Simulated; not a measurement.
Gas-phase electronic energies from the program, PBE0-D4/def2-TZVP geometries. CCSD(T)/CBS is the MP2 limit (def2-TZVPP, def2-QZVPP) plus CCSD(T) − MP2 in def2-TZVPP, frozen cores. Functionals use def2-TZVPP. B3LYP here is the variant with VWN-RPA as its local correlation; programs differ in this. HSE06 is defined as in plane-wave codes. def2 core potentials past Kr. For Br, Cd outer-core shells are correlated without core-valence functions, which leaves a few kJ/mol of doubt a bond. Scalar relativity is left out up to krypton. Each species was taken in one conformer, which may not be the lowest.

`CC(C)[Si](Cl)(Cl)Cl` + `[NH2][Cd][Br]` → `Cl[Si](Cl)(Cl)Br` + `C[CH](C)[Cd][NH2]`  (redistribution)

| level | ΔE (kJ/mol) | difference from CCSD(T)/CBS |
| --- | --- | --- |
| BLYP-D4 | 103.6 | -11.7 |
| B3LYP-D4 | 114.4 | -0.9 |
| ωB97M-V | 120.9 | 5.6 |
| HSE06 | 113.0 | -2.3 |
| HF/def2-SVP | 163.1 | 47.8 |
| CCSD(T)/def2-SVP | 126.3 | 11.0 |
| CCSD/def2-TZVPP | 117.2 | 1.9 |
| SCS-MP2/def2-QZVPP | 108.4 | -6.9 |
| MP2/CBS(def2) | 104.5 | -10.8 |
| CCSD/CBS(def2) | 120.7 | 5.4 |
| CCSD(T)/CBS | 115.3 | 0 |

Largest T1 diagnostic among the species: 0.013.

From BLYP to BHLYP (50 % exact exchange), in def2-TZVPP and without D4, ΔE moves by +29.0 kJ/mol. The D4 term adds +3.7 kJ/mol with B3LYP and +3.0 kJ/mol with PBE0; it sums over pairs of atoms, weighted by their polarisabilities, and B3LYP, whose exchange is more repulsive, gets the larger term. At CCSD(T), def2-SVP lies +11.0 kJ/mol from the extrapolated value and def2-TZVPP −3.6 kJ/mol.

CCSD(T)/CBS has its own doubt, a few kJ/mol and more with outer-core shells, so smaller differences from it don't rank the levels.

Wall times of runs on species here (5 to 14 atoms): CCSD(T)/def2-SVP single point (4 runs), 2.1 to 12 s each on 2 to 4 threads, plus one NVIDIA H100 GPU for 2 of the runs; PBE0-D4/def2-TZVP vibrational analysis (3 runs), 21 s to 2.4 min each on 2 to 4 threads, plus one NVIDIA H100 GPU for one of the runs. They ran on AMD EPYC 7R13 or Arm Neoverse V2 (where recorded). Some hosts and some GPUs were shared with other jobs. The program was a development build.
